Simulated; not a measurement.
A set of 12 reactions (redistribution), with CCSD(T)/CBS values in kJ/mol:

```
                                                                                   reaction      ΔE
                               `CB(C)[SiH2]N` + `Cl[SiH2]Br` → `CB[SiH2]N` + `C[SiH](Cl)Br`   -11.1
  `[OH][GaH][GeH3]` + `CN([SiH2]O)[SiH](O)F` → `C[N]([GeH3])[SiH](O)F` + `O[SiH2][GaH][OH]`    88.6
                          `CO[Si]F` + `[OH][Sc]([OH])[F]` → `F[Si]F` + `C[O][Sc]([OH])[OH]`    16.0
                     `O[SiH2]B(O)F` + `[OH][SnH2][Br]` → `O[SiH2]B(F)Br` + `[OH][SnH2][OH]`   138.4
                       `O[SiH](O)N[SiH2]F` + `BC(=C)SC` → `C[SiH](F)N[SiH](O)O` + `BC(=C)S`   -60.0
                                              `OCOB[SiH3]` + `CNBO` → `CNB[SiH3]` + `OBOCO`   -33.4
                          `N#[C][SnH3]` + `BC(=C)[SiH2]C` → `B[C](=C)[SnH3]` + `C[SiH2]C#N`    -0.3
    `[SiH3][SiH2][SnH3]` + `B[CH2][AlH][OH]` → `[BH2][SnH2][SiH2][SiH3]` + `[CH3][AlH][OH]`    45.2
                                  `C[SiH](C)CCl` + `FB1CC1Cl` → `C[SiH](Cl)CCl` + `CC1CB1F`  -132.7
  `C[O][GaH][SH]` + `C[O][SnH]([F])[O][SiH3]` → `C[O][Ga]([SH])[O][SiH3]` + `C[O][SnH2][F]`   -15.1
                                `C#C[SiH2]CCl` + `CC[SiH2]P` → `P[SiH2]CCl` + `C#C[SiH2]CC`    -4.8
`C[NH][GeH]([F])[Cl]` + `C#[C][In]([F])[Cl]` → `C[NH][GeH]([Cl])[Cl]` + `C#[C][In]([F])[F]`    48.6
```

Isolated molecules relaxed with PBE0-D4/def2-TZVP; ΔE leaves out vibrations. CCSD(T)/CBS is the MP2 limit (def2-TZVPP, def2-QZVPP) plus CCSD(T) − MP2 in def2-TZVPP, frozen cores. This one scheme is used for every species. DFT in def2-TZVPP. B3LYP here is the variant with VWN-RPA as its local correlation; programs differ in this. Elements past krypton have def2 core potentials. For Br, Ga, Ge, In, Sc, Sn outer-core shells are correlated without core-valence functions, which leaves a few kJ/mol of doubt a bond. Scalar relativity is left out up to krypton. One conformer a species, not always the lowest.

Problem. Give the mean, mean absolute and largest difference (level minus CCSD(T)/CBS, kJ/mol) for: r2SCAN-D4, B3LYP-D4, ωB97X-V, ωB97M-V, PBE, B3LYP, SCS-MP2/def2-TZVPP, CCSD/def2-TZVPP, CCSD(T)/def2-TZVPP, MP2/def2-QZVPP, SCS-MP2/def2-QZVPP, HF/CBS(def2), MP2/CBS(def2), CCSD/CBS(def2). (An estimate is asked.)

Solution. The program gave:
```json
{"level": "r2SCAN-D4", "mean": "2.0", "mean absolute": "3.1", "largest": "11.7"}
{"level": "B3LYP-D4", "mean": "2.1", "mean absolute": "3.0", "largest": "9.1"}
{"level": "ωB97X-V", "mean": "2.0", "mean absolute": "3.3", "largest": "11.8"}
{"level": "ωB97M-V", "mean": "2.3", "mean absolute": "3.5", "largest": "8.9"}
{"level": "PBE", "mean": "1.1", "mean absolute": "4.1", "largest": "10.2"}
{"level": "B3LYP", "mean": "1.8", "mean absolute": "3.3", "largest": "9.1"}
{"level": "SCS-MP2/def2-TZVPP", "mean": "-0.2", "mean absolute": "2.6", "largest": "-9.9"}
{"level": "CCSD/def2-TZVPP", "mean": "0.4", "mean absolute": "2.9", "largest": "-11.1"}
{"level": "CCSD(T)/def2-TZVPP", "mean": "0.3", "mean absolute": "2.4", "largest": "-9.2"}
{"level": "MP2/def2-QZVPP", "mean": "-0.6", "mean absolute": "1.7", "largest": "-4.4"}
{"level": "SCS-MP2/def2-QZVPP", "mean": "-0.2", "mean absolute": "1.6", "largest": "-4.3"}
{"level": "HF/CBS(def2)", "mean": "3.3", "mean absolute": "7.6", "largest": "27.2"}
{"level": "MP2/CBS(def2)", "mean": "-0.8", "mean absolute": "1.5", "largest": "-4.9"}
{"level": "CCSD/CBS(def2)", "mean": "0.1", "mean absolute": "1.4", "largest": "4.7"}
```

The largest T1 diagnostic in the set is 0.017, for `C#[C][In]([F])[F]` (customary mark 0.02).

CCSD(T)/CBS is a level of theory with its own doubt, and the functionals carry their triple-zeta basis error, so these figures describe this set and don't rank the functionals.

Wall times of runs on species here (3 to 15 atoms): PBE0-D4/def2-TZVPP single point (48 runs), 0.65 to 14 s each on 2 to 4 threads, plus one NVIDIA H100 GPU for 6 of the runs; r2SCAN-D4/def2-TZVPP single point (48 runs), 1.6 to 17 s each on 2 to 4 threads, plus one NVIDIA H100 GPU for 6 of the runs; B97M-V/def2-TZVPP single point (34 runs), 2.1 to 22 s each on 2 to 4 threads; CCSD(T)/def2-QZVPP single point (2 runs), 9 to 14 s each on 2 threads, plus one NVIDIA H100 GPU for one of the runs; PBE0-D4/def2-TZVP relaxation (48 runs), 4.4 s to 2.7 min each on 2 to 4 threads, plus one NVIDIA H100 GPU for 8 of the runs; PBE0-D4/def2-TZVP vibrational analysis (34 runs), 4.3 s to 6 min each on 2 to 4 threads, plus one NVIDIA H100 GPU for 2 of the runs. They ran on various AMD EPYC, Arm Neoverse and Intel Xeon processors (where recorded). Some hosts and some GPUs were shared, so the times are rough. The program was a development build.
